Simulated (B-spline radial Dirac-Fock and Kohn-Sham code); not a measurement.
Method: Dirac-Fock energy differences between relaxed states, corrected for Breit and QED terms. Computed with an atomic code on a B-spline grid. Free atoms and ions in their tabulated ground configurations, energies from the vacuum level.

Q: Order these levels by binding energy, lowest first.
A. Cf⁴⁺ 3s
B. No³⁺ 3p1/2
C. Sg 3d3/2
D. Sg²⁺ 3d5/2
E. Au⁺ 2p3/2
F. Cs⁷⁺ 2p1/2

A: D (5319.7 eV), F (5462.5 eV), C (5641.5 eV), A (6824.8 eV), B (7277.3 eV), E (11935.3 eV).
